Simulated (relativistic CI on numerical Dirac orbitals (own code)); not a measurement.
**Radial parameters of Mt21+**

Calculated at this level of theory: Dirac-Coulomb-Breit CI, separate exchange-only KLI orbitals for each configuration, model QED (radiative potential, 1s self-energy scaled to tabulated hydrogen-like ionisation energies), unscaled Slater integrals (own radial code, finite nucleus).

Slater integrals F^k, G^k are unscaled and averaged over j, outside the closed core [Kr] 4d10 4f14 5p6 5d10; ζ comes from projecting the Hamiltonian with its Breit term on Σ l·s of the shell.

- 5s2.5f8.6s2: F^2(5f,5f) = 151370, F^4(5f,5f) = 102550, F^6(5f,5f) = 76943, ζ(5f) = 13211 cm⁻¹; <r>(5f) = 0.6769, <r^2>(5f) = 0.5219 (bohr units).
- 5s2.5f10: F^2(5f,5f) = 150310, F^4(5f,5f) = 101800, F^6(5f,5f) = 76347, ζ(5f) = 12853 cm⁻¹; <r>(5f) = 0.6821, <r^2>(5f) = 0.5299 (bohr units).
- 5s2.5f9.6s: F^2(5f,5f) = 150830, F^4(5f,5f) = 102160, F^6(5f,5f) = 76636, ζ(5f) = 13032, G^3(5f,6s) = 59641 cm⁻¹; <r>(5f) = 0.6795, <r^2>(5f) = 0.526, <r>(6s) = 0.8885, <r^2>(6s) = 0.8747 (bohr units).

Averages of the first 7 configurations, taken without configuration mixing, which lowers the lowest level and can move excited configurations by several eV; other configurations of the list can lie among them:

```
 Configuration  Parity  States  Average energy above the lowest level (eV)
   5s2.5f8.6s2    even    3003                                        20.7
      5s2.5f10    even    1001                                        79.4
    5s2.5f9.6s     odd    4004                                        48.8
5s2.5f7.6s2.7s     odd    6864                                       208.6
    5s.5f9.6s2     odd    4004                                       686.7
    5s.5f10.6s    even    4004                                       712.5
      5f10.6s2    even    1001                                      1357.1
```

Run time: the run behind this needed 2.3 s on one thread (processor not recorded).
